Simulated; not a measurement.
Reactions of CH8BFSi2, SMILES `BC([SiH3])[SiH2]F`.

Computed with an electronic-structure code on PBE0-D4/def2-TZVP structures; ΔE is electronic, products minus reactants. CCSD(T)/CBS is the MP2 limit (def2-TZVPP, def2-QZVPP) plus CCSD(T) − MP2 in def2-TZVPP, frozen cores. This one scheme is used for every species, atoms too. Functionals use def2-TZVPP. Open shells (•) are unrestricted, without spin–orbit coupling. Spin–orbit coupling would lower the free atoms: a little for B, C, F, Si. Bonds to Ga are less sure, by a few kJ/mol each and by 10 to 20 or more in all where they break to atoms, as the def2 sets lack core-valence functions. Scalar relativity is left out up to krypton. Each species was taken in one conformer, which may not be the lowest.

```json
{"reaction": "`BC([SiH3])[SiH2]F` → `BC[SiH2]F` + `[SiH2]`", "PBE-D4 (kJ/mol)": "257"}
{"reaction": "`BC([SiH3])[SiH2]F` → B• + C• + F• + 8 H• + 2 Si•", "PBE-D4 (kJ/mol)": "4496"}
{"reaction": "`BC([SiH3])[SiH2]F` + H₂O → `O[SiH2]F` + `BC[SiH3]`", "PBE-D4 (kJ/mol)": "-80"}
{"reaction": "`BC([SiH3])[SiH2]F` → `BC[SiH3]` + `F[SiH]`", "PBE-D4 (kJ/mol)": "221"}
{"reaction": "`BC([SiH3])[SiH2]F` + `N[SiH2]S` → `N[SiH2]S[SiH2]F` + `BC[SiH3]`", "PBE-D4 (kJ/mol)": "-58"}
{"reaction": "`BC([SiH3])[SiH2]F` + H–F → `BC(F)[SiH2]F` + SiH₄", "PBE-D4 (kJ/mol)": "123"}
{"reaction": "`BC([SiH3])[SiH2]F` + `[OH][Ga]([Cl])[Cl]` → `[SiH3][O][Ga]([Cl])[Cl]` + `BC[SiH2]F`", "PBE-D4 (kJ/mol)": "-63"}
{"reaction": "`BC([SiH3])[SiH2]F` + `[AlH3]` → `[BH2][AlH2]` + `F[SiH2]C[SiH3]`", "PBE-D4 (kJ/mol)": "58"}
{"reaction": "`BC([SiH3])[SiH2]F` + NH₃ → `N[SiH2]F` + `BC[SiH3]`", "PBE-D4 (kJ/mol)": "-43"}
{"reaction": "`BC([SiH3])[SiH2]F` + `CN[SiH2]N` → `BN(C)[SiH2]N` + `F[SiH2]C[SiH3]`", "PBE-D4 (kJ/mol)": "-112"}
```

(1) Give the CCSD(T)/CBS values in the same order. (An estimate is asked.)

Largest T1 diagnostic: 0.015, for `F[SiH]`.

## Answers

(1) Computed: 254, 4503, -86, 228, -53, 144, -79, 61, -47, -111 kJ/mol.

Wall times of runs on species here (2 to 14 atoms): PBE-D4/def2-TZVPP single point (21 runs), 0.2 to 4.5 s each on 2 to 4 threads; CCSD(T)/def2-QZVPP single point (8 runs), 0.75 s to 3.7 min each on 2 threads; MP2/def2-QZVPP single point (13 runs), 7.5 to 43 s each on 2 to 4 threads; PBE0-D4/def2-TZVP vibrational analysis (18 runs), 0.8 s to 2.9 min each on 2 to 4 threads. They ran on various AMD EPYC, Arm Neoverse and Intel Xeon processors (where recorded). Some hosts were shared, and the program was a development build.
